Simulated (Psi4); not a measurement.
C2Cl3 (SMILES Cl[C]=C(Cl)Cl), doublet, geometry from GFN2-xTB.

The Psi4 input:
```
memory 2 GB

molecule mol {
0 2
C    -0.012803    0.204645    1.024738
C     0.001686    0.323354   -0.263813
Cl   -0.021398   -0.940103    2.184399
Cl    0.020572   -1.073532   -1.372585
Cl    0.004750    1.827282   -1.080375
}

set {
  basis def2-svpd
  reference uks
  scf_type pk
  puream true
  d_convergence 1e-8
  dft_radial_points 99
  dft_spherical_points 590
}

energy('revpbe')
print_variables()
```

What does this run give for the nuclear repulsion energy, number of basis functions, <S^2>, dipole moment, total energy?


- nuclear repulsion energy: 300.5623 Eh
- number of basis functions: 121
- <S^2>: 0.758
- dipole moment: 1.12 D
- total energy: -1455.9632 Eh

These values belong to the state on which the SCF converged, which isn't shown to be the lowest.
